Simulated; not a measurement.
`C[O][Mo](=[O])(=[O])[F]`, charge 0, multiplicity 1.

Problem. Give a relaxed structure at PBE0-D4/def2-TZVP. (Best estimate.)

Solution. The program gave:
Cartesian coordinates in Å:
```
C -0.0194 -0.4873 -1.4849
O -0.3309 0.3944 -0.4293
Mo -0.0391 0.5092 1.3803
O 0.7410 -0.8820 1.8844
O -1.5094 0.5945 2.1752
F 0.9873 1.9970 1.7679
H -0.9459 -0.9103 -1.8786
H 0.6346 -1.2932 -1.1414
H 0.4819 0.0777 -2.2736
```
This is one stationary point; other conformers may exist.

Wall-clock time of a run on this molecule: PBE0-D4/def2-TZVP vibrational analysis, 2.7 min. It ran on 4 threads of Arm Neoverse V1. Shared host; development build.
